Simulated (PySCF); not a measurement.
Job file and geometry (Å, from GFN2-xTB) of an NMR shielding run on SMILES FC(F)[C@@H]1C[CH2][GeH2][SiH2]1, C₄H₁₀F₂GeSi, PySCF 2.14.0, density-fitted response routines, GIAO PBE0/pcSseg-1 NMR shielding, non-relativistic, gas phase; density fitting, a coarse starting grid and PySCF grid level 2 are the driver's defaults:

```
$ OMP_NUM_THREADS=1 python probes_run.py task.json out

{"job": {"kind": "nmr", "xc": "PBE0", "basis": "pcSseg-1"}, "charge": 0, "multiplicity": 1}
F      2.956046     0.836699    -0.765775
C      2.103203    -0.221982    -0.770052
F      1.743255    -0.395970    -2.069036
C      0.901953     0.055059     0.099788
C     -0.015193    -1.169374     0.162195
C     -1.240248    -0.904615     1.035900
Ge    -2.094436     0.770221     0.368677
Si    -0.091023     1.582020    -0.526280
H      2.684538    -1.112318    -0.476128
H      1.289488     0.258199     1.103593
H      0.541338    -2.031798     0.546187
H     -0.338438    -1.419122    -0.853460
H     -0.923630    -0.771836     2.073075
H     -1.901472    -1.770260     1.016316
H     -2.805083     1.456585     1.508491
H     -3.224745     0.404003    -0.560452
H     -0.055608     1.647848    -1.984464
H      0.461296     2.792957     0.079767
```

**Question.** Write the output of this run.

**Answer.** 
```
coarse grid: 69872 points
cycle   1  E = -2723.4797480149  dE =  2.130e-01  |g| = 1.080e+00  |ddm| = 3.887e+00
cycle   2  E = -2723.3918000386  dE =  8.795e-02  |g| = 1.273e+00  |ddm| = 1.230e+00
cycle   3  E = -2723.6015880187  dE = -2.098e-01  |g| = 1.327e-01  |ddm| = 7.992e-01
cycle   4  E = -2723.6041372581  dE = -2.549e-03  |g| = 5.378e-02  |ddm| = 1.028e-01
cycle   5  E = -2723.6045034970  dE = -3.662e-04  |g| = 6.855e-03  |ddm| = 3.867e-02
cycle   6  E = -2723.6045130727  dE = -9.576e-06  |g| = 2.240e-03  |ddm| = 9.409e-03
final grid: 146728 points
cycle   7  E = -2723.6044637302  dE =  8.878e-07  |g| = 3.042e-03  |ddm| = 6.297e-03
cycle   8  E = -2723.6044613189  dE =  2.411e-06  |g| = 4.384e-03  |ddm| = 7.216e-03
cycle   9  E = -2723.6044661116  dE = -4.793e-06  |g| = 2.315e-04  |ddm| = 4.186e-03
cycle  10  E = -2723.6044661211  dE = -9.482e-09  |g| = 3.293e-05  |ddm| = 2.237e-04
cycle  11  E = -2723.6044661213  dE = -1.874e-10  |g| = 6.189e-06  |ddm| = 2.819e-05
converged SCF energy = -2723.6044661213

GIAO shielding tensors (ppm)
atom      isotropic    diamagn.    paramagn.     s11        s22        s33       span
  0 F      292.662     472.227    -179.565    195.556    335.124    347.306    151.749
  1 C       62.681     239.146    -176.465     42.690     69.171     76.181     33.491
  2 F      309.192     474.569    -165.376    217.973    340.248    369.357    151.384
  3 C      145.452     254.331    -108.879    122.249    142.254    171.853     49.603
  4 C      155.976     249.039     -93.063    136.679    161.173    170.077     33.399
  5 C      170.528     249.588     -79.059    153.548    168.291    189.747     36.198
  6 Ge    1579.116    2757.672   -1178.556   1501.233   1531.892   1704.224    202.991
  7 Si     423.928     879.905    -455.976    395.660    417.629    458.496     62.835
  8 H       25.282      27.742      -2.460     22.384     23.881     29.580      7.196
  9 H       30.245      32.697      -2.453     26.488     28.894     35.353      8.865
 10 H       29.541      31.422      -1.881     23.377     28.369     36.876     13.499
 11 H       30.476      32.304      -1.828     25.873     29.756     35.799      9.926
 12 H       30.857      31.212      -0.355     25.310     28.509     38.753     13.443
 13 H       30.048      30.171      -0.122     24.026     27.570     38.549     14.523
 14 H       27.891      29.368      -1.477     21.096     21.970     40.608     19.512
 15 H       28.002      29.621      -1.619     21.463     22.044     40.499     19.036
 16 H       27.490      28.246      -0.756     22.938     26.266     33.266     10.327
 17 H       27.690      28.321      -0.632     23.462     25.286     34.321     10.859
```

Relativistic effects, spin–orbit coupling among them, are left out; they matter for Ge and for the light atoms bonded to it.

Size and cost of the density-fitted run: 217 basis functions, 83 s wall time on 1 thread of an Arm Neoverse N1, shared host; peak memory 0.94 GiB.
